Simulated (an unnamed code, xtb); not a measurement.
Breaking the Al1–H2 bond in AlClFH (SMILES [F][AlH][Cl]) (multiplicity 1 held, fragments rigid). Energies count from the point at 1.555 Å.
Geometry at that point (charge 0, multiplicity 1):
```xyz
4

Al    -0.56121     0.17721    -0.47070
H     -1.75578    -0.36995    -1.30319
F     -0.21593     1.78615    -0.49600
Cl     0.64676    -1.05936     0.69920
```

```csv
level,energy at R = 4.977 Å (kcal/mol),cost
GFN2-xTB,105.66,-
R-HF/cc-pV(D+d)Z,168.44,-
U-HF/cc-pV(D+d)Z,68.19,-
R-MP2/cc-pV(D+d)Z,112.78,-
U-MP2/cc-pV(D+d)Z,81.49,-
R-SCS-MP2/cc-pV(D+d)Z,103.45,-
U-SCS-MP2/cc-pV(D+d)Z,84.39,-
R-CCSD/cc-pV(D+d)Z,92.51,-
U-CCSD/cc-pV(D+d)Z,85.32,-
R-CCSD(T)/cc-pV(D+d)Z,79.57,-
U-CCSD(T)/cc-pV(D+d)Z,85.17,-
"CASSCF(2,2)/cc-pV(D+d)Z",77.26,-
"SC-NEVPT2 on CASSCF(2,2)/cc-pV(D+d)Z",80.83,×1
"FIC-NEVPT4(SD) on CASSCF(2,2)/cc-pV(D+d)Z",84.75,×1
"FIC-MRCISD on CASSCF(2,2)/cc-pV(D+d)Z",84.04,-
"FIC-MRCISD+Q on CASSCF(2,2)/cc-pV(D+d)Z",85.36,×1
```

The rows run from 68.19 (U-HF/cc-pV(D+d)Z) to 168.44 kcal/mol (R-HF/cc-pV(D+d)Z). In cc-pV(D+d)Z the value moves U-HF 68.19, U-MP2 81.49, U-CCSD 85.32, U-CCSD(T) 85.17, a shift of 16.97 from U-HF to U-CCSD(T). At this length restricted coupled cluster fails: R-CCSD (92.51) ends too high and the triples correction of R-CCSD(T) (79.57) overshoots downwards, against 85.17 from U-CCSD(T) and 85.36 from FIC-MRCISD+Q, so neither restricted value is the bond's true energy.

R- and RO- levels are restricted; in cc, def2 and unpolarised 6-31G sets they are followed outwards from rest. U- levels take the lowest unrestricted solution at each point, which mixes spins at long bonds. Active spaces are followed from a long bond inwards. Levels need not reach the same state.

Correlated levels freeze the cores.

Doubts at one or more of the structures used: a restricted determinant that unrestricted orbitals would lower (R-HF/cc-pV(D+d)Z, R-MP2/cc-pV(D+d)Z, R-SCS-MP2/cc-pV(D+d)Z, R-CCSD/cc-pV(D+d)Z, R-CCSD(T)/cc-pV(D+d)Z); a spin-contaminated determinant (U-HF/cc-pV(D+d)Z, U-MP2/cc-pV(D+d)Z, U-SCS-MP2/cc-pV(D+d)Z, U-CCSD/cc-pV(D+d)Z, U-CCSD(T)/cc-pV(D+d)Z); other coupled-cluster roots lie near (R-CCSD/cc-pV(D+d)Z, R-CCSD(T)/cc-pV(D+d)Z).

The values were computed with the unnamed code; xtb for the GFN methods. Values without a source in brackets are computed. The GFN methods have no spin term and hold the electronic entropy of 300 K.

Costs are rough ratios of core time to FIC-NEVPT4(SD) on CASSCF(2,2)/cc-pV(D+d)Z (about 2.2 s over the structures, on one shared machine); a dash marks a level with no comparable run of its own.
